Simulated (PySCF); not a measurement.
Compound: C6H7F2O (doublet state).
Z-matrix (Å and degrees, GFN2-xTB geometry), rows numbered from 1:
```
C 
C   1  1.3044
C   2  1.5290  1  122.16
F   3  1.3661  2  111.18  1     3.03
C   2  1.4663  1  121.18  3  -179.75
C   5  1.3301  2  127.37  1   173.13
F   6  1.3451  5  124.88  2    -0.50
C   5  1.5168  2  114.60  1    -6.97
O   8  1.3995  5  114.42  2   153.84
H   1  1.0642  2  137.41  3    -1.01
H   3  1.0948  2  110.31  1   121.92
H   3  1.0949  2  110.52  1  -115.74
H   6  1.0804  5  123.28  2   179.76
H   8  1.1024  5  107.47  2    28.64
H   8  1.0946  5  109.29  2   -87.87
H   9  0.9639  8  109.09  5   -62.53
```

The hyperfine couplings belong to this conformer and change with its torsions.

The species is `[H]/[C]=C(CF)/C(=C\F)CO` [radical].

Computed, not measured: UKS B3LYP, pcH-1 on C F H O, non-relativistic, mean-field spin-orbit, GIAO in PySCF 2.14.0. Geometry: GFN2-xTB, one conformer, isolated molecule. Couplings are sensitive to structure, and on GFN2-xTB geometries they can be far from those on DFT ones. No stability test was run, so a lower SCF solution isn't excluded.

Principal values of hyperfine tensors in MHz (contact and dipolar terms together), for some of the nuclei:

| atom | isotope | A1 | A2 | A3 |
| --- | --- | --- | --- | --- |
| C3 | 13C | 53.78 | 54.25 | 77.87 |
| H10 | 1H | 7.87 | 31.72 | 81.56 |
| C5 | 13C | 32.16 | 36.65 | 42.11 |
| F4 | 19F | 24.17 | 31.82 | 38.24 |
| C2 | 13C | -36.28 | -14.62 | 1.04 |
| C8 | 13C | 10.82 | 12.50 | 20.92 |
| H14 | 1H | -4.62 | 1.79 | 24.85 |
| H12 | 1H | -11.58 | -8.63 | -1.72 |

Problem. Give the isotropic coupling of each nucleus in MHz and in mT (g = 2.0023), and the anisotropic part.

Solution. a_iso is a third of the trace, T = A − a_iso, and a(mT) = a(MHz)/(g × 13.996).

```tsv
atom	a_iso (MHz)	a_iso (mT)	T1	T2	T3
C3	61.97	2.211	-8.19	-7.71	15.90
H10	40.39	1.441	-32.51	-8.66	41.18
C5	36.97	1.319	-4.81	-0.33	5.14
F4	31.41	1.121	-7.24	0.41	6.83
C2	-16.62	-0.593	-19.66	2.00	17.66
C8	14.75	0.526	-3.92	-2.25	6.17
H14	7.34	0.262	-11.96	-5.55	17.51
H12	-7.31	-0.261	-4.27	-1.32	5.59
```

Problem. What spin density at the nucleus of C5 lies behind its contact coupling (g_N = 1.40482)?

Solution. a_FC = (2μ0/3) gₑ μB g_N μN ρ(0)/(2S·h) = 800.24 MHz × g_N × ρ(0)/(2S), with ρ in bohr⁻³. With a_FC = 36.97 MHz and 2S = 1, ρ(0) = 0.03289 bohr⁻³.

Problem. C1 (13C, g_N = 1.40482) isn't in the table. Its spin density at the nucleus is 0.2828 bohr⁻³. What is its contact coupling?

Solution. By the same relation, a_FC = 317.9 MHz. Its full tensor has the principal values 234.22, 259.80, 459.73 MHz.

Problem. Name the largest traceless tensor T of the table and describe it.

Solution. H10: -32.5, -8.7, 41.2 MHz, rhombic: the two smaller values differ by 58 % of the largest.

Problem. What first-order splitting does H10 cause when the field lies along A1, A2 or A3 of its tensor (g taken as isotropic, no quadrupole term)?

Solution. 2 lines (I = 1/2), spaced by |A_i|/(g × 13.996): 0.28, 1.13, 2.91 mT along the axes of A1, A2 and A3.

Time: 75 s of wall time (grids of density and orbitals included); peak memory 0.96 GiB. Hardware: one thread, Arm Neoverse V2 (aarch64), no GPU (shared host).
